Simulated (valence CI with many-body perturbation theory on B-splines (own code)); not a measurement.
**Fr¹³⁺: E2, M1 decay**

Level of theory: configuration interaction combined with many-body perturbation theory (CI+MBPT): six valence electrons over a frozen Dirac-Fock core [Xe] 4f14, a basis of 7 s, 7 p, 8 d, 6 f, 4 g, 1 h functions for each j, with the one-electron correlation potential Σ1 (screened to all orders), the two-electron term Σ2, the three-electron term Σ3, Breit, model QED; selected single and double excitations, second order for the rest, scaled by the run's own slope (own B-spline code, finite nucleus).

No measured levels were compared; by estimate terms of the open shell hold to 2 to 4 % of their energy, and close levels can change places. Core correlation moves these levels by up to 2600 cm⁻¹, and in measured spectra 5 to 20 % of such shifts remained as error; rates that hang on mixing are uncertain with them. Not all symmetries were solved, so the list stops early. Among the levels kept, up to 790 cm⁻¹ of a level comes from second order outside the variational space, and about a tenth of that is noise between levels of different J, which matters for small intervals. Only levels of the ground parity were solved; by the run's estimate the other parity begins above the list, which can be wrong where configurations are misplaced.

Lines 1 to 9 of 9 in falling wavelength, among levels below 54287 cm⁻¹, chosen from the decays that carry over 1 % of a level's rate. Wavelengths and rates use the calculated energies, so an error of 2000 cm⁻¹ moves a line at 977.2 nm by 20 % and its rate by three times that or more. Electric multipoles are in the length gauge, E1 and E2 with the static RPA response of the core. Weak lines are less certain than strong ones. Lines between different terms over intervals too small for the method are left out, as are lines whose strength nearly cancels. The highest levels of a list are the least certain.

Levels are named by their leading jj configuration (3d3/2^4 stands for four electrons in 3d with j = 3/2), which in mixed levels can hold well under half, so a name can repeat and another be missing.

```tsv
λ vac (nm)	Upper	Lower	Type	A (s⁻¹)	Branch %
977.2	(5d3/2^4 5d5/2^2) J=2	(5d3/2^4 5d5/2^2) J=4	E2	1.31e-03	100.0
899.3	(5d3/2^3 5d5/2^3) J=5	(5d3/2^3 5d5/2^3) J=4	M1	1.34e+01	3.9
782.2	(5d3/2^3 5d5/2^3) J=1	(5d3/2^4 5d5/2^2) J=0	M1	4.22e+01	3.3
521.6	(5d3/2^4 5d5/2^2) J=0	(5d3/2^4 5d5/2^2) J=2	E2	9.68e-02	100.0
393.5	(5d3/2^3 5d5/2^3) J=3	(5d3/2^4 5d5/2^2) J=2	M1	2.24e+02	17.2
312.9	(5d3/2^3 5d5/2^3) J=1	(5d3/2^4 5d5/2^2) J=2	M1	1.24e+03	96.7
280.6	(5d3/2^3 5d5/2^3) J=3	(5d3/2^4 5d5/2^2) J=4	M1	1.07e+03	82.7
237.1	(5d3/2^3 5d5/2^3) J=4	(5d3/2^4 5d5/2^2) J=4	M1	1.53e+03	99.9
187.6	(5d3/2^3 5d5/2^3) J=5	(5d3/2^4 5d5/2^2) J=4	M1	3.31e+02	95.7
```

Time and hardware: the run behind this took 46 min of wall time on one thread of Intel Xeon at 2.3 GHz. The host was shared with other jobs, which can slow a run.
